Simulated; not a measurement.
Basis sets compared for GaH2(nPr) (C3H9Ga). Total charge 0; singlet. Geometry PBE0-D4/def2-SVP. The program on 2 threads of Intel Xeon Platinum 8488C on a shared host; times are rough, and most runs start from earlier orbitals.

```xyz
13

C    -0.6225    0.5086    0.2104
C     0.5551   -0.3990   -0.1660
C     1.9075    0.1668    0.2489
Ga   -2.3654   -0.2555   -0.3309
H    -3.0165    0.1150   -1.7186
H    -3.1056   -1.2934    0.5978
H    -0.6260    0.6734    1.3021
H    -0.4942    1.4979   -0.2615
H     0.5622   -0.5766   -1.2569
H     0.4270   -1.3950    0.2955
H     1.9548    0.3159    1.3398
H     2.7349   -0.5028   -0.0350
H     2.0885    1.1448   -0.2256
```

Another isomer (singlet) lies 0.82 eV lower at PBE0-D4/def2-TZVP; other spin states weren't run for this one.

Binding counts from free atoms (C triplet, Ga doublet, H doublet) in the same basis, without a counterpoise term.

| level | functions | energy (Eh) | HOMO (eV) | LUMO (eV) | binding per atom (eV) | wall time |
| --- | --- | --- | --- | --- | --- | --- |
| PBE-D4/def2-SVP | 119 | -2043.7649 | -6.29 | -2.20 | 3.67 | 1.4 s |
| PBE0-D4/def2-SVP | 119 | -2043.8365 | -7.51 | -1.39 | 3.66 | 1.8 s |

Question: Estimate the rows for PBE-D4/def2-TZVP (with forces), PBE0-D4/def2-TZVP.

Answer: 
| level | functions | energy (Eh) | HOMO (eV) | LUMO (eV) | binding per atom (eV) | wall time |
| --- | --- | --- | --- | --- | --- | --- |
| PBE-D4/def2-TZVP (with forces) | 195 | -2044.1435 | -6.33 | -2.24 | 3.65 | 2.7 s |
| PBE0-D4/def2-TZVP | 195 | -2044.2095 | -7.51 | -1.42 | 3.63 | 3.1 s |
